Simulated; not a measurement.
Problem. The mean radii <r> (bohr) of the occupied orbitals of an atom or ion are listed with their occupations. Method: Dirac Kohn-Sham, exchange-only PBE, spin-unpolarised, spherical densities, finite nucleus; Fermi nuclear charge, rms radius of each element as measured or else 0.836 A^(1/3) + 0.57 fm; computed with a radial shooting solver on a logarithmic mesh with Libxc functionals.

| orbital | occ. | <r> |
|---|---|---|
| 1s1/2 | 2 | 0.01388 |
| 2s1/2 | 2 | 0.05748 |
| 2p1/2 | 2 | 0.04658 |
| 2p3/2 | 4 | 0.05665 |
| 3s1/2 | 2 | 0.1481 |
| 3p1/2 | 2 | 0.1391 |
| 3p3/2 | 4 | 0.1563 |
| 3d3/2 | 4 | 0.1347 |
| 3d5/2 | 6 | 0.1398 |
| 4s1/2 | 2 | 0.3002 |
| 4p1/2 | 2 | 0.2954 |
| 4p3/2 | 4 | 0.3214 |
| 4d3/2 | 4 | 0.3084 |

Name the element and its charge. Open shells, if any, fill j = l - 1/2 first.

Solution. Z = 91, protactinium, charge +51: Pa51+ in [Kr] 4d4. The 1s radius gives Z: for a bare nucleus <r> = (2 gamma + 1)/(2Z) with gamma = sqrt(1 - (Z/c)^2), 0.01371 bohr for Z = 91, and screening makes it slightly larger (0.01388 here). The occupations add up to 40, and the charge is Z minus that.

The run behind this took 0.11 s on one thread (processor not recorded).
